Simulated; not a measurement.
Born–Oppenheimer molecular dynamics of FH7OSi2 (11 atoms, charge 0, multiplicity 1). It starts at the highest image of a converged band, a first-order saddle point between two minima.

The calculation used RKS BHLYP-D4/cc-pVDZ.

```json
{
  "ensemble": "NVE (velocity Verlet)",
  "time step": "0.5 fs",
  "steps asked": "200",
  "starting velocities drawn for": "100 K",
  "seed": "9215"
}
```

First frame:

```xyz
11
Properties=species:S:1:pos:R:3
Si -0.366 -0.300 -0.664
F 1.115 1.088 -0.696
H 0.097 -0.697 -2.011
H -1.762 -0.866 -0.615
Si 0.725 -0.959 1.292
H -0.003 1.746 -0.681
O -1.029 1.457 -0.566
H 0.570 0.152 2.268
H 0.127 -2.189 1.881
H 2.167 -1.190 1.031
H -1.642 1.756 -1.239
```

(1) What does the run give?

(2) What happens to the structure?

(3) How do temperature and energy run in time?

## Answers

(1) All steps were run.

```yaml
steps_done: 200
time_covered: 100 fs
mean_temperature_over_the_second_half: 584 K
spread_of_the_potential_energy_over_the_second_half: 20.5 meV per atom
mean_potential_energy_of_the_second_half_above_the_start: -51.2 meV per atom
```

The conserved energy stayed within 0.055 meV per atom of its start (net change 0.0063 meV per atom), so the integration is sound. The kinetic energy rose, since the run started high on the potential surface and went downhill. It ends in pieces (FH5Si2 + H2O), so much of that is their flight and rotation, not heat. A run of 0.1 ps of so small a system gives no equilibrium averages. The orbitals stay closed-shell, which can raise the energy where a bond breaks towards radicals; this wasn't checked here.

(2) Between its relaxed ends the band would form Si1–O7, F2–H6 and break Si1–F2, H6–O7. These pairs go: Si1–O7 1.88 → 3.36 Å, F2–H6 1.30 → 3.16 Å, Si1–F2 2.03 → 1.65 Å, H6–O7 1.07 → 0.95 Å. In the last frame they stand as before the step (other bonds may differ from the relaxed reactants and products). It ends as FH5Si2 + H2O. Pairs count as bonded within 1.25 times the sum of covalent radii (0.12 Å more for H–H). The details hang on the random start.

(3) 
```csv
time (fs),T (K),potential energy less start (eV),conserved less start (meV/atom)
0,100,0.000,0.00
3,66,0.040,0.04
6,60,0.046,0.03
9,46,0.063,0.02
12,48,0.060,0.02
15,67,0.039,0.03
18,73,0.031,0.02
21,82,0.021,0.02
24,104,-0.005,0.02
27,121,-0.024,0.04
30,169,-0.080,0.02
33,215,-0.134,0.00
36,237,-0.159,0.03
39,253,-0.178,0.03
42,248,-0.172,0.01
45,248,-0.171,0.02
48,256,-0.181,0.04
51,278,-0.207,0.02
54,332,-0.270,0.00
57,363,-0.305,0.04
60,387,-0.333,0.03
63,423,-0.376,-0.01
66,429,-0.382,0.03
69,453,-0.410,0.04
72,504,-0.470,0.00
75,563,-0.538,0.01
78,636,-0.623,0.03
81,705,-0.704,0.02
84,774,-0.785,-0.02
87,785,-0.797,0.03
90,792,-0.804,0.04
93,821,-0.839,-0.01
96,836,-0.856,0.01
99,847,-0.868,0.03
```

Time of the run: 3.7 min on 2 threads of AMD EPYC 9R45 96-Core Processor (Zen 5), on a shared host, peak memory 0.23 GiB.
